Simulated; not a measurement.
`[AlH2][CH2][AlH2]` + `C=C=N` → `C=C=[N][AlH2]` + `[CH3][AlH2]`  (ligand exchange at the Al–C bond)

Program: an electronic-structure code. Geometries: PBE0-D4/def2-TZVP. ΔE: electronic, gas phase. CBS: MP2 limit from def2 TZ/QZ plus the TZ coupled-cluster correction, frozen cores. This one scheme is used for every species. Functionals use def2-TZVPP. B3LYP here is the variant with VWN-RPA as its local correlation; programs differ in this. HSE06 is defined as in plane-wave codes. Each species was taken in one conformer, which may not be the lowest.

| level | ΔE (kcal/mol) | difference from CCSD(T)/CBS |
| --- | --- | --- |
| LDA (SPW92) | -22.1 | 0.6 |
| PBE-D4 | -21.9 | 0.8 |
| revPBE-D4 | -22.0 | 0.7 |
| BLYP-D4 | -24.7 | -2.0 |
| r2SCAN-D4 | -23.6 | -0.9 |
| PBE0-D4 | -22.4 | 0.3 |
| B3LYP-D4 | -24.9 | -2.2 |
| r2SCANh-D4 | -23.7 | -1.0 |
| r2SCAN0-D4 | -23.8 | -1.1 |
| HSE06-D4 | -22.4 | 0.3 |
| BHLYP-D4 | -25.6 | -2.9 |
| ωB97X-V | -23.0 | -0.3 |
| ωB97M-V | -22.9 | -0.2 |
| B2PLYP | -25.1 | -2.4 |
| PBE-QIDH | -23.4 | -0.7 |
| PBE | -22.2 | 0.5 |
| revPBE | -22.2 | 0.5 |
| BLYP | -25.1 | -2.4 |
| PBE0 | -22.6 | 0.1 |
| B3LYP | -25.3 | -2.6 |
| r2SCANh | -23.7 | -1.0 |
| r2SCAN0 | -23.9 | -1.2 |
| HSE06 | -22.6 | 0.1 |
| CAM-B3LYP | -25.3 | -2.6 |
| LC-ωPBE | -22.5 | 0.2 |
| HF/def2-SVP | -28.2 | -5.5 |
| MP2/def2-SVP | -25.3 | -2.6 |
| CCSD/def2-SVP | -24.1 | -1.4 |
| CCSD(T)/def2-SVP | -23.7 | -1.0 |
| HF/def2-TZVPP | -27.3 | -4.6 |
| MP2/def2-TZVPP | -24.5 | -1.8 |
| SCS-MP2/def2-TZVPP | -24.6 | -1.9 |
| CCSD/def2-TZVPP | -23.3 | -0.6 |
| CCSD(T)/def2-TZVPP | -22.8 | -0.1 |
| HF/def2-QZVPP | -27.3 | -4.6 |
| MP2/def2-QZVPP | -24.4 | -1.7 |
| SCS-MP2/def2-QZVPP | -24.5 | -1.8 |
| HF/CBS(def2) | -27.3 | -4.6 |
| MP2/CBS(def2) | -24.4 | -1.7 |
| CCSD/CBS(def2) | -23.2 | -0.5 |
| CCSD(T)/CBS | -22.7 | 0 |

Largest T1 diagnostic among the species: 0.015.

Leaving LDA and LC-ωPBE aside and taking each functional with its dispersion term where it has one, the values spread over 3.7 kcal/mol, from BHLYP-D4 to PBE-D4. From BLYP to BHLYP (50 % exact exchange), in def2-TZVPP and without D4, ΔE moves by −1.0 kcal/mol.

CCSD(T)/CBS has its own doubt, a few kJ/mol and more with outer-core shells, so smaller differences from it don't rank the levels.

Wall times of runs on species here (6 to 9 atoms): CCSD(T)/def2-SVP single point (4 runs), 0.4 to 1.8 s each; PBE-D4/def2-TZVPP single point (4 runs), 0.6 to 2.1 s each; B3LYP-D4/def2-TZVPP single point (4 runs), 0.75 to 3.5 s each; r2SCAN0-D4/def2-TZVPP single point (4 runs), 1.1 to 4.3 s each; PBE0-D4/def2-TZVP relaxation (4 runs), 4.3 to 18 s each; CCSD(T)/def2-QZVPP single point (2 runs), 54 s to 6.2 min each. They ran on 2 to 4 threads of Arm Neoverse V2 (where recorded). Some hosts were shared, so the times are rough. The program was a development build.
